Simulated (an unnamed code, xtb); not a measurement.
# Two isomers of C4H5F3O

Structure I: `C=C(OC)C(F)(F)F`, a singlet. Structure II: `CO/C=C\C(F)(F)F`, a singlet. Both are isolated molecules in the gas phase, relaxed with B3LYP/def2-SVP; the shapes shown needn't be the lowest conformers.

I (Å):

```csv
atom,x (Å),y (Å),z (Å)
C,2.4777,0.9974,0.0981
C,1.8041,-0.1474,0.2721
C,0.3363,0.1147,-1.5669
C,2.1175,-1.1134,1.3994
F,1.0514,-1.2851,2.1961
F,2.4584,-2.3192,0.9196
F,3.1301,-0.6749,2.1603
O,0.7868,-0.6384,-0.4601
H,2.2498,1.6901,-0.7118
H,3.2832,1.2559,0.7831
H,-0.4849,-0.4540,-2.0213
H,-0.0349,1.1062,-1.2522
H,1.1409,0.2539,-2.3107
```

II (Å):

```
atom    x (Å)    y (Å)    z (Å)
   C  -0.7282   1.3057  -0.0876
   C  -1.5822  -0.8811  -0.2032
   C  -1.6009  -2.1817  -0.5366
   C  -0.6364  -2.8725  -1.4443
   F   0.6005  -2.3540  -1.4011
   F  -1.0307  -2.8371  -2.7365
   F  -0.5395  -4.1769  -1.1118
   O  -0.6743   0.0014  -0.6388
   H   0.0311   1.9035  -0.6079
   H  -0.4985   1.2959   0.9923
   H  -1.7186   1.7690  -0.2439
   H  -2.3598  -0.4849   0.4646
   H  -2.4120  -2.8045  -0.1581
```

Quicker runs give these differences E(II) − E(I): GFN2-xTB −1.2 kcal/mol; HF/STO-3G +1.0 kcal/mol (at GFN2-xTB geometries); r2SCAN-D4/def2-SVP +2.2 kcal/mol (at GFN2-xTB geometries).

Task: Estimate E(II) − E(I) at the level CCSD(T)/def2-SVP + ΔMP2/def2-TZVPP.

Result: Calculated at CCSD(T)/def2-SVP + ΔMP2/def2-TZVPP: E(II) − E(I) = +2.3 kcal/mol, so structure I lies lower.

The same difference at several levels:

```json
{"level": "GFN2-xTB", "geometry": "GFN2-xTB", "E(II) − E(I) (kcal/mol)": "−1.2", "departure from the last row (kcal/mol)": "−3.5", "job, with rough time for the two": "optimisation"}
{"level": "HF/STO-3G", "geometry": "GFN2-xTB", "E(II) − E(I) (kcal/mol)": "+1.0", "departure from the last row (kcal/mol)": "−1.3", "job, with rough time for the two": "single point, 0.4 s"}
{"level": "r2SCAN-D4/def2-SVP", "geometry": "GFN2-xTB", "E(II) − E(I) (kcal/mol)": "+2.2", "departure from the last row (kcal/mol)": "0.0", "job, with rough time for the two": "single point, 2.9 s"}
{"level": "B3LYP/def2-SVP", "geometry": "B3LYP/def2-SVP", "E(II) − E(I) (kcal/mol)": "+1.0", "departure from the last row (kcal/mol)": "−1.2", "job, with rough time for the two": "optimisation, 1.7 min"}
{"level": "HF/def2-SVP", "geometry": "B3LYP/def2-SVP", "E(II) − E(I) (kcal/mol)": "+0.9", "departure from the last row (kcal/mol)": "−1.4", "job, with rough time for the two": "part of the CCSD(T) run"}
{"level": "MP2/def2-SVP", "geometry": "B3LYP/def2-SVP", "E(II) − E(I) (kcal/mol)": "+2.7", "departure from the last row (kcal/mol)": "+0.5", "job, with rough time for the two": "part of the CCSD(T) run"}
{"level": "CCSD(T)/def2-SVP", "geometry": "B3LYP/def2-SVP", "E(II) − E(I) (kcal/mol)": "+2.5", "departure from the last row (kcal/mol)": "+0.3", "job, with rough time for the two": "single point"}
{"level": "CCSD(T)/def2-SVP + ΔMP2/def2-TZVPP", "geometry": "B3LYP/def2-SVP", "E(II) − E(I) (kcal/mol)": "+2.3", "departure from the last row (kcal/mol)": "", "job, with rough time for the two": "single point, 56 s"}
```

As drawn, both hold the same kinds of bond in the same numbers.

GFN2-xTB puts the two in the other order. The largest departure from CCSD(T)/def2-SVP + ΔMP2/def2-TZVPP is that of GFN2-xTB, 3.5 kcal/mol. The last row adds to CCSD(T) the change of the MP2 difference between the two basis sets, here −0.3 kcal/mol.

With thermal terms from frequencies at re-optimised GFN2-xTB minima (ideal gas, soft modes damped towards free rotors, one conformer each, 298.15 K, 1 atm): the zero-point term adds −0.1 kcal/mol; ΔH is +2.3 and ΔG +1.6 kcal/mol.

The correlated steps freeze 8 core orbitals. Codes used: unnamed code, xtb 6.7.1; the last row on 2 threads of Intel(R) Xeon(R) 6975P-C (Granite Rapids) on a shared host.
